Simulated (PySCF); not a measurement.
A TDDFT job was run through a driver script with this input:

```
{"job": {"kind": "uv", "xc": "CAM-B3LYP", "basis": "def2-SVPD", "ip": true, "nstates": 10}, "charge": 0, "multiplicity": 1}
W     -0.040580    -0.003688    -0.043768
C     -0.049782    -0.014373     1.980341
S     -0.033466    -0.022697     3.528203
C     -0.003772     0.010041    -2.152952
O      0.034300     0.019524    -3.292533
C      1.983484    -0.003298    -0.008309
S      3.530321    -0.003658     0.050648
C     -2.150117    -0.007041    -0.045647
O     -3.290218    -0.011236    -0.028691
C     -0.009675     2.074029    -0.001752
O      0.029463     3.213318     0.044213
C     -0.006453    -2.081791    -0.021907
O      0.037135    -3.221240     0.014376
```

Its output, with some lines taken out ([cut]) and without the SCF cycles:

```
converged SCF energy = -1392.1752512505

[cut]

Singlet excitations
state   eV       nm        f      main configurations
  1   2.7502    450.8   0.00000   H->L 0.92
[cut]
  3   2.9882    414.9   0.00000   H-2->L+1 0.62, H-1->L+2 0.34
  4   3.0185    410.7   0.00047   H-2->L 0.52, H->L+2 0.44
[cut]
  6   3.2413    382.5   0.00000   H->L+3 0.95
  7   3.3485    370.3   0.00000   H-1->L+2 0.62, H-2->L+1 0.32
[cut]
[cut]
 10   3.5306    351.2   0.01340   H-1->L+3 0.56, H-2->L 0.28, H->L+2 0.14

Triplet excitations (Tamm-Dancoff, eV): 2.6151 2.6472 2.6827 2.7389
Vertical ionisation energy (delta-SCF) = 8.0258 eV
[cut]
```

Method used: PySCF, TDDFT CAM-B3LYP/def2-SVPD, vertical, gas phase, core orbitals frozen in the response, def2 core potentials past Kr. Isolated species at its PBE0-D3(BJ)/def2-SVP geometry, gas phase. Atoms past krypton carry effective core potentials; spin–orbit coupling is left out.

What stood in the cut lines?

```
Static polarisability (au): isotropic 205.262, principal 162.693 221.662 231.431
  2   2.9360    422.3   0.00009   H->L+1 0.48, H-1->L 0.46
  5   3.0637    404.7   0.00010   H-1->L+1 0.63, H-2->L+2 0.29
  8   3.4741    356.9   0.00823   H-2->L+2 0.66, H-1->L+1 0.31
  9   3.5055    353.7   0.01969   H-2->L+3 0.53, H-1->L 0.34, H->L+1 0.11
Vertical electron affinity (delta-SCF) = 1.1747 eV
```

What transition dipole goes with state 9?

|μ|² = 3f / (2ΔE) = 3 × 0.0197 / (2 × 0.1288) = 0.229 au, so |μ| = 1.22 D.

How many basis functions and electrons does this run hold?

301 basis functions for 114 electrons in 57 doubly occupied orbitals (core potentials stand for the other electrons).

What is the polarisability anisotropy, √(½[(α1 − α2)² + (α2 − α3)² + (α3 − α1)²])?

64.41 au.

Write the structure that the coordinates describe.

cis-W(CS)2(CO)4 (`[O+]#[C-]->[W](<-[C-]#[O+])(<-[C-]#[O+])(<-[C-]#[O+])(<-[C-]#[S+])<-[C-]#[S+]`) (C6O4S2W), point group C2v.

H and L stand for HOMO and LUMO.

Hardware: an Arm Neoverse V1 with one thread, shared host with 32 logical CPUs at a one-minute load of 34. Cost: 12 min wall (grids of density and orbitals included), 1.9 GiB resident at most.
